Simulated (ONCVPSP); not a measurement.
# Building the ONCV potential for samarium (PBE, scalar-relativistic).

Input for ONCVPSP 4.0.1:

```
# ATOM AND REFERENCE CONFIGURATION
# atsym  z   nc   nv     iexc    psfile
  Sm 62.00    9    4        4      upf
#
#   n    l    f
    1    0    2.00
    2    0    2.00
    2    1    6.00
    3    0    2.00
    3    1    6.00
    3    2   10.00
    4    0    2.00
    4    1    6.00
    4    2   10.00
    4    3    6.00
    5    0    2.00
    5    1    6.00
    6    0    1.50
#
# PSEUDOPOTENTIAL AND OPTIMIZATION
# lmax
    3
#
#   l,   rc,      ep,       ncon, nbas, qcut
    0    2.35    0.00    4    9    4.60
    1    2.55    0.00    3    7    4.30
    2    2.25    0.03    4    7    3.80
    3    0.95    0.00    5   10   21.80
#
# LOCAL POTENTIAL
# lloc, lpopt,  rc(5),   dvloc0
    4    5    0.95    6.00
#
# VANDERBILT-KLEINMAN-BYLANDER PROJECTORs
# l, nproj, debl
    0    2    1.80
    1    3    2.20
    2    2    1.20
    3    3    0.50
#
# MODEL CORE CHARGE
# icmod, fcfact, rcfact
    1    0.60    0.00
#
# LOG DERIVATIVE ANALYSIS
# epsh1, epsh2, depsh
   -3.00    5.00    0.02
#
# OUTPUT GRID
# rlmax, drl
    6.00    0.01
#
# TEST CONFIGURATIONS
# ncnf
    4
# nvcnf
#   n    l    f
    4
    4    3    6.00
    5    0    2.00
    5    1    6.00
    6    0    2.00
#
    4
    4    3    6.00
    5    0    2.00
    5    1    6.00
    6    0    1.00
#
    4
    4    3    6.00
    5    0    2.00
    5    1    6.00
    6    0    0.00
#
    5
    4    3    5.00
    5    0    2.00
    5    1    6.00
    6    0    1.00
    5    2    1.00
#
```

Command:

```bash
oncvpsp.x < Sm.dat > Sm.out
```

Output (shortened: citation, most of the input echo, consistency checks and plot data are left out):

```
ONCVPSP  (Optimized Norm-Conservinng Vanderbilt PSeudopotential)
scalar-relativistic version 4.0.1

#   n    l    f        energy (Ha)
    1    0    2.00    -1.7155746E+03
    2    0    2.00    -2.8042898E+02
    2    1    6.00    -2.5014840E+02
    3    0    2.00    -6.1523467E+01
    3    1    6.00    -5.2059068E+01
    3    2   10.00    -3.9252946E+01
    4    0    2.00    -1.2310115E+01
    4    1    6.00    -9.2006137E+00
    4    2   10.00    -4.8396939E+00
    4    3    6.00    -1.9742841E-01
    5    0    2.00    -1.6978906E+00
    5    1    6.00    -9.6135611E-01
    6    0    1.50    -2.1768126E-01

Reference configufation results
  iterations    35
  all-electron total energy (Ha)   -1.04271256D+04

Begin loop to  construct optimized pseudo wave functions
and semi-local pseudopoentials for all angular momenta

Calculating optimized projector #   1

 for l=   0

    Fraction of norm inside rc  0.961357
    Optimizing pswf for qcut=   4.60 a_B^-1,  ecut=  10.58 Ha
    Residual kinetic energy error=  1.97D-05 Ha

    Energy error per electron        Cutoff
         Ha          eV             Ha
         0.01000     0.27211        3.01
         0.00100     0.02721        7.36
         0.00010     0.00272        9.22
         0.00001     0.00027       18.21

Calculating optimized projector #   2

 for l=   0

    Fraction of norm inside rc  0.074268
    Optimizing pswf for qcut=   4.60 a_B^-1,  ecut=  10.58 Ha
    Residual kinetic energy error=  2.44D-05 Ha

    Energy error per electron        Cutoff
         Ha          eV             Ha
         0.01000     0.27211        2.29
         0.00100     0.02721        6.88
         0.00010     0.00272        9.25
         0.00001     0.00027       14.92

   Wellstate for l =  1  n =  7
     eigenvalue =   1.2386
     asymptotic potential =   1.7386
     half-point radius =  4.3237

   Wellstate for l =  1  n =  9
     eigenvalue =   3.4386
     asymptotic potential =   3.9386
     half-point radius =  4.8761

Calculating optimized projector #   1

 for l=   1

    Fraction of norm inside rc  0.923938
    Optimizing pswf for qcut=   4.29 a_B^-1,  ecut=   9.22 Ha
    Residual kinetic energy error=  2.12D-06 Ha

    Energy error per electron        Cutoff
         Ha          eV             Ha
         0.01000     0.27211        4.79
         0.00100     0.02721        6.35
         0.00010     0.00272        7.53
         0.00001     0.00027        8.87

Calculating optimized projector #   2

 for l=   1

    Fraction of norm inside rc  0.214427
    Optimizing pswf for qcut=   4.29 a_B^-1,  ecut=   9.22 Ha
    Residual kinetic energy error=  2.26D-05 Ha

    Energy error per electron        Cutoff
         Ha          eV             Ha
         0.01000     0.27211        4.87
         0.00100     0.02721        6.35
         0.00010     0.00272        7.99
         0.00001     0.00027       16.95

Calculating optimized projector #   3

 for l=   1

    Fraction of norm inside rc  0.110247
    Optimizing pswf for qcut=   4.29 a_B^-1,  ecut=   9.22 Ha
    Residual kinetic energy error=  2.85D-04 Ha

    Energy error per electron        Cutoff
         Ha          eV             Ha
         0.01000     0.27211        6.37
         0.00100     0.02721        7.77
         0.00010     0.00272       11.73
         0.00001     0.00027       38.69

WARNING wellstate: moderately localized bound state found for n= 5 l=  2
WARNING scattering state with energy  0.05000000
WARNING will be used for the first projector

   Wellstate for l =  2  n =  6
     eigenvalue =   0.0500
     asymptotic potential =   0.5500
     half-point radius = 13.0237

   Wellstate for l =  2  n =  7
     eigenvalue =   1.2500
     asymptotic potential =   1.7500
     half-point radius =  5.1923

Calculating optimized projector #   1

 for l=   2

    Fraction of norm inside rc  0.103525
    Optimizing pswf for qcut=   3.80 a_B^-1,  ecut=   7.20 Ha
    Residual kinetic energy error=  3.38D-04 Ha

    Energy error per electron        Cutoff
         Ha          eV             Ha
         0.01000     0.27211        4.15
         0.00100     0.02721        6.29
         0.00010     0.00272        9.17
         0.00001     0.00027       26.25

Calculating optimized projector #   2

 for l=   2

    Fraction of norm inside rc  0.120347
    Optimizing pswf for qcut=   3.80 a_B^-1,  ecut=   7.20 Ha
    Residual kinetic energy error=  3.12D-03 Ha

    Energy error per electron        Cutoff
         Ha          eV             Ha
         0.01000     0.27211        6.14
         0.00100     0.02721        8.17
         0.00010     0.00272       13.70
         0.00001     0.00027       26.53

   Wellstate for l =  3  n =  5
     eigenvalue =   0.3026
     asymptotic potential =   0.8026
     half-point radius =  6.9736

   Wellstate for l =  3  n =  6
     eigenvalue =   0.8026
     asymptotic potential =   1.3026
     half-point radius =  6.4629

Calculating optimized projector #   1

 for l=   3

    Fraction of norm inside rc  0.578853
    Optimizing pswf for qcut=  21.82 a_B^-1,  ecut= 238.06 Ha
    Residual kinetic energy error=  3.06D-05 Ha

    Energy error per electron        Cutoff
         Ha          eV             Ha
         0.01000     0.27211      142.83
         0.00100     0.02721      168.64
         0.00010     0.00272      192.29

Calculating optimized projector #   2

 for l=   3

    Fraction of norm inside rc  0.024058
    Optimizing pswf for qcut=  21.82 a_B^-1,  ecut= 238.06 Ha
    Residual kinetic energy error=  1.43D-09 Ha

    Energy error per electron        Cutoff
         Ha          eV             Ha
         0.01000     0.27211      100.76
         0.00100     0.02721      134.91
         0.00010     0.00272      162.91
         0.00001     0.00027      184.66

Calculating optimized projector #   3

 for l=   3

    Fraction of norm inside rc  0.032133
    Optimizing pswf for qcut=  21.82 a_B^-1,  ecut= 238.06 Ha
    Residual kinetic energy error=  3.40D-09 Ha

    Energy error per electron        Cutoff
         Ha          eV             Ha
         0.01000     0.27211      108.84
         0.00100     0.02721      142.08
         0.00010     0.00272      168.87
         0.00001     0.00027      191.23

Construct Vanderbilt / Kleinmman-Bylander projectors

B matrix Hermiticity error, ll=   0
   1   2    1.1265E-04

  Orthonormal projector coefficients  1.2307E+01  1.0698E+00

B matrix Hermiticity error, ll=   1
   1   2   -2.0241E-04
   1   3   -2.9511E-04
   2   3   -1.3563E-04

  Orthonormal projector coefficients  1.0429E+01  1.6542E+00  2.0261E-01

B matrix Hermiticity error, ll=   2
   1   2    3.7328E-05

  Orthonormal projector coefficients  5.9606E+00  5.9947E-01

B matrix Hermiticity error, ll=   3
   1   2    5.3475E-05
   1   3   -1.2870E-04
   2   3    1.3748E-05

  Orthonormal projector coefficients -4.3508E+01 -1.5185E+01 -1.9869E+00

Model core correction analysis
  based on d2Exc/dn_idn_j

d2excae - all-electron derivatives

   -1.791617D-02   -1.287847D-02   -9.871287D-03   -9.723921D-04
   -1.286345D-02   -2.564542D-02   -2.222852D-02   -1.379156D-03
   -9.858420D-03   -2.226627D-02   -2.224163D-02   -1.409791D-03
   -1.066948D-03   -1.578798D-03   -1.823125D-03   -5.902205D-04

d2excps - pseudofunction derivatives with no core correction

   -4.544501D-02   -2.417797D-02   -1.467220D-02   -1.966857D-03
   -2.416389D-02   -2.520091D-02   -2.200538D-02   -1.469886D-03
   -1.465955D-02   -2.204329D-02   -2.252889D-02   -1.471674D-03
   -2.062023D-03   -1.670649D-03   -1.887334D-03   -6.084710D-04

rms 2nd derivative error    8.145933E-03

Polynomial model core charge

d2excps - pseudofunction derivatives with core correction

   -2.106838D-02   -1.500339D-02   -1.113161D-02   -1.092189D-03
   -1.498851D-02   -2.047300D-02   -1.945832D-02   -1.059142D-03
   -1.111878D-02   -1.949594D-02   -2.104077D-02   -1.259494D-03
   -1.186731D-03   -1.258759D-03   -1.672847D-03   -5.692876D-04

rms 2nd derivative error    2.030524E-03

Pseudoatom total energy  -82.664075

Diagnostic tests using Vanderbilt-Kleinman-Bylander pseudopotentials
  1 or more projectors used as specified by nproj input data

   l    rcore       rmatch      e in        delta e   norm test  slope test

   0   2.3590098   2.4306345  -1.6978906   0.0000011   1.0001413   1.0001341
   0   2.3590098   2.4306345  -0.2176813   0.0000011   1.0000196   1.0000159

   1   2.5650833   2.6429648  -0.9613561  -0.0000007   1.0000941   1.0000947
   1   2.5650833   2.6429648   1.2386439   0.0000578   1.0001471   1.0001471
   1   2.5650833   2.6429648   3.4386439   0.0000077   1.0003289   1.0003289

   2   2.2622671   2.3309545   0.0500000   0.0000017   1.0000842   1.0000842
   2   2.2622671   2.3309545   1.2500000   0.0000030   1.0002133   1.0002133

   3   0.9502474   0.9790989  -0.1974284   0.0000842   1.0002833   1.0001511
   3   0.9502474   0.9790989   0.3025716   0.0000109   1.0004730   1.0004730
   3   0.9502474   0.9790989   0.8025716  -0.0000023   1.0005161   1.0005161

 Testing for bound ghosts
   n   l    E NL Schr. Eq   E Basis Diag.   E Cutoff

       0                       -4.013718     63.10  WARNING - GHOST(-)
   1   0       -1.697890       -1.697854     63.10
   2   0       -0.217680       -0.198652     63.10

   2   1       -0.961357       -0.961313     46.25

   3   2       -0.158535       -0.149741     50.48

   4   3       -0.197344       -0.170752    819.28

 Testing for highly-localized positive-energy ghosts
       l    <radius>/rc     E Basis Diag.   E Cutoff

       1        0.255423        4.921786     46.25  WARNING - GHOST(+)

Test configuration 0

   n   l     f        eae           eps        diff
   1   0  2.0000-1715.57458187
   2   0  2.0000 -280.42897737
   2   1  6.0000 -250.14839713
   3   0  2.0000  -61.52346690
   3   1  6.0000  -52.05906846
   3   2 10.0000  -39.25294587
   4   0  2.0000  -12.31011525
   4   1  6.0000   -9.20061373
   4   2 10.0000   -4.83969385
   4   3  6.0000   -0.19742841   -0.19734420    8.42D-05
   5   0  2.0000   -1.69789065   -1.69788957    1.08D-06
   5   1  6.0000   -0.96135611   -0.96135676   -6.51D-07
   6   0  1.5000   -0.21768126   -0.21768018    1.08D-06

    Total energies and differences
      AE_ref= -1.04271256D+04  AE_tst= -1.04271256D+04  dif=  0.00D+00
      PS_ref= -8.26640749D+01  PS_tst= -8.26640749D+01  dif=  2.98D-12
      PSP excitation error= -2.98D-12

Test configuration 1

   n   l     f        eae           eps        diff
   1   0  2.0000-1715.46762353
   2   0  2.0000 -280.32244389
   2   1  6.0000 -250.04180156
   3   0  2.0000  -61.41751863
   3   1  6.0000  -51.95310750
   3   2 10.0000  -39.14693041
   4   0  2.0000  -12.20393379
   4   1  6.0000   -9.09434452
   4   2 10.0000   -4.73328547
   4   3  6.0000   -0.09079766   -0.09059611    2.02D-04
   5   0  2.0000   -1.59012970   -1.59025725   -1.28D-04
   5   1  6.0000   -0.85372802   -0.85376211   -3.41D-05
   6   0  2.0000   -0.13165857   -0.13166485   -6.28D-06

    Total energies and differences
      AE_ref= -1.04271256D+04  AE_tst= -1.04272129D+04  dif= -8.74D-02
      PS_ref= -8.26640749D+01  PS_tst= -8.27511607D+01  dif= -8.71D-02
      PSP excitation error= -2.69D-04

Test configuration 2

   n   l     f        eae           eps        diff
   1   0  2.0000-1715.69265027
   2   0  2.0000 -280.54641740
   2   1  6.0000 -250.26591264
   3   0  2.0000  -61.64014715
   3   1  6.0000  -52.17576397
   3   2 10.0000  -39.36971079
   4   0  2.0000  -12.42706189
   4   1  6.0000   -9.31766422
   4   2 10.0000   -4.95690466
   4   3  6.0000   -0.31476968   -0.31487223   -1.03D-04
   5   0  2.0000   -1.81649468   -1.81634550    1.49D-04
   5   1  6.0000   -1.07952524   -1.07946673    5.85D-05
   6   0  1.0000   -0.30941415   -0.30939687    1.73D-05

    Total energies and differences
      AE_ref= -1.04271256D+04  AE_tst= -1.04269940D+04  dif=  1.32D-01
      PS_ref= -8.26640749D+01  PS_tst= -8.25325210D+01  dif=  1.32D-01
      PSP excitation error=  5.50D-05

Test configuration 3

   n   l     f        eae           eps        diff
   1   0  2.0000-1715.95786761
   2   0  2.0000 -280.80988781
   2   1  6.0000 -250.52957424
   3   0  2.0000  -61.90160557
   3   1  6.0000  -52.43726111
   3   2 10.0000  -39.63139218
   4   0  2.0000  -12.68914966
   4   1  6.0000   -9.58000331
   4   2 10.0000   -5.21961853
   4   3  6.0000   -0.57733945   -0.57807432   -7.35D-04
   5   0  2.0000   -2.08170370   -2.08120946    4.94D-04
   5   1  6.0000   -1.34253373   -1.34226995    2.64D-04

    Total energies and differences
      AE_ref= -1.04271256D+04  AE_tst= -1.04265864D+04  dif=  5.39D-01
      PS_ref= -8.26640749D+01  PS_tst= -8.21249197D+01  dif=  5.39D-01
      PSP excitation error=  3.89D-06

Test configuration 4

   n   l     f        eae           eps        diff
   1   0  2.0000-1715.92288442
   2   0  2.0000 -280.79608143
   2   1  6.0000 -250.51241267
   3   0  2.0000  -61.92216674
   3   1  6.0000  -52.45710917
   3   2 10.0000  -39.64792325
   4   0  2.0000  -12.69263023
   4   1  6.0000   -9.57719104
   4   2 10.0000   -5.20582604
   4   3  5.0000   -0.52050969   -0.52863299   -8.12D-03
   5   0  2.0000   -1.94494599   -1.95897408   -1.40D-02
   5   1  6.0000   -1.18314172   -1.18401893   -8.77D-04
   6   0  1.0000   -0.33144086   -0.33288277   -1.44D-03
   5   2  1.0000   -0.31269958   -0.30894192    3.76D-03

    Total energies and differences
      AE_ref= -1.04271256D+04  AE_tst= -1.04268668D+04  dif=  2.59D-01
      PS_ref= -8.26640749D+01  PS_tst= -8.24018846D+01  dif=  2.62D-01
      PSP excitation error= -3.44D-03
```

Note: ghosts flagged at negative energy: s at -109.2 eV; GHOST(+) flagged for p at 133.9 eV. A true bound ghost makes a file unfit for plane-wave use.

The run took about 11 s on one core of a shared server CPU.
